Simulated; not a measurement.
The numbers below are computed, except where a source is named.
Md IV, 98 electrons, occupied as [Rn] 5f12 (the NIST ground configuration).

Code: a radial shooting solver on a logarithmic mesh with Libxc functionals. Model: non-relativistic Kohn-Sham, SCAN, spin-polarised, spherical densities, point nucleus; open shells are filled with parallel spins first (spin-orbit coupling, left out, can overturn this in heavy ions); meta-GGA in the generalised Kohn-Sham scheme; relativity is left out, which matters for an element this heavy.

Energy parts (eV):
total: -871736.81
kinetic: 871578.65
electron-nucleus: -2066135.54
Hartree: 336671.81
exchange-correlation: -13851.74

Orbitals (lengths in bohr, moments of r in powers of bohr):
\begin{tabular}{lrrr}
orbital & occ. & eigenvalue (eV) & <r^2> \\ \hline
1s up & 1 & -122080.3 & 0.0002990 \\
1s down & 1 & -122080.3 & 0.0002990 \\
2s up & 1 & -21622.62 & 0.004555 \\
2s down & 1 & -21622.55 & 0.004555 \\
2p up & 3 & -20983.04 & 0.003338 \\
2p down & 3 & -20983.00 & 0.003338 \\
3s up & 1 & -5647.627 & 0.02704 \\
3s down & 1 & -5647.367 & 0.02704 \\
3p up & 3 & -5325.722 & 0.02458 \\
3p down & 3 & -5325.448 & 0.02458 \\
3d up & 5 & -4725.308 & 0.01846 \\
3d down & 5 & -4725.022 & 0.01846 \\
4s up & 1 & -1519.074 & 0.1172 \\
4s down & 1 & -1518.938 & 0.1172 \\
4p up & 3 & -1364.573 & 0.1167 \\
4p down & 3 & -1364.407 & 0.1167 \\
4d up & 5 & -1076.578 & 0.1134 \\
4d down & 5 & -1076.346 & 0.1133 \\
4f up & 7 & -676.5988 & 0.1010 \\
4f down & 7 & -676.2155 & 0.1009 \\
5s up & 1 & -356.3210 & 0.4732 \\
5s down & 1 & -354.6090 & 0.4732 \\
5p up & 3 & -292.6657 & 0.5081 \\
5p down & 3 & -290.9377 & 0.5084 \\
5d up & 5 & -179.6845 & 0.6064 \\
5d down & 5 & -177.9712 & 0.6081 \\
5f up & 7 & -45.5845 & 1.097 \\
5f down & 5 & -44.0488 & 1.114 \\
6s up & 1 & -67.9882 & 2.395 \\
6s down & 1 & -67.9066 & 2.410 \\
6p up & 3 & -50.3080 & 2.971 \\
6p down & 3 & -50.1151 & 2.983 \\
\end{tabular}

The highest occupied level is 5f down at -44.049 eV. The density falls to 0.001 e/bohr^3 at r = 3.34 bohr. Summed over all electrons, <r^2> = 49.88 bohr^2, which gives a Langevin (diamagnetic) susceptibility term of -39.5 x 10^-6 cm^3/mol. Spin moment in Bohr magnetons: 2. Virial ratio -V/T = 2.00018. For comparison, the ionisation energy in NIST's Atomic Spectra Database is 40.0 eV (semi-empirical). In exact Kohn-Sham theory the highest level is minus the ionisation energy, but local and semilocal functionals leave it too shallow, through self-interaction and a potential that decays too fast; potentials with the right tail come closer. The spin density at the nucleus is -1.424 e/bohr^3 (1s -0.003, 2s -0.298, 3s -0.361, 4s 0.025, 5s -1.188, 6s 0.400).

Empty levels of this run are not shown, since the potential may be unsettled where no density lies.

The run behind this took 0.26 s of wall time on one thread of AMD EPYC 7R43. The host was shared with other jobs, which can slow a run.
